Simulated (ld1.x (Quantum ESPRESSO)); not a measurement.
# At (Z = 85): excitation energies, all-electron against TM

| Property | Result |
| --- | --- |
| Element | astatine (At) |
| Generator | ld1.x (Quantum ESPRESSO) 7.5 |
| Type | norm-conserving Troullier–Martins (Kleinman–Bylander form) |
| Functional | PBE |
| Relativity | scalar-relativistic |
| Frozen core | [Xe] 4f14 5d10 |
| Valence charge | 7 |
| Reference configuration | 6s2 6p5 |
| Partial waves | 6s (bound): rc 1.70 bohr; 6d channel at -0.12 Ry: rc 1.30 bohr; 6p (bound): rc 1.60 bohr |
| Local potential | the p channel |
| Core correction | Bessel-smoothed model core inside 0.85 bohr |

Energies are relative to the spin-unpolarised reference configuration 6s2 6p5; without spin polarisation the order of configurations can differ from experiment.

```
valence configuration  charge  ΔE all-electron (eV)  error AE − PS (meV)
              6s2 6p4      +1                10.484                 -2.5
              6s1 6p5      +1                24.023                  -11
            6s2 6p4.5    +0.5                 4.267                 -1.3
              6s1 6p6       0                12.865                  -14
              6s2 6p1      +4                93.928                 -263
```

Q: What are ΔE and the potential's error for 6s2 6p2?

A: ΔE = 56.813 eV all-electron; the error (AE − PS) is -68 meV.

Q: What are ΔE and the potential's error for 6s2 6p3?

A: ΔE = 29.187 eV all-electron; the error (AE − PS) is -13 meV.

Levels in the configuration 6s2 6p4.5:

```
level  all-electron (eV)  pseudo (eV)
   6s            -23.492      -23.488
   6p            -10.451      -10.448
```

Note: ghost states, extra bound levels that the all-electron valence spectrum of the same l lacks: s at -180.5 eV, d at -31.7 eV. A true bound ghost makes a file unfit for plane-wave use.

Time and hardware: the calculation behind this took 1.3 s of wall time on one thread (processor not recorded).
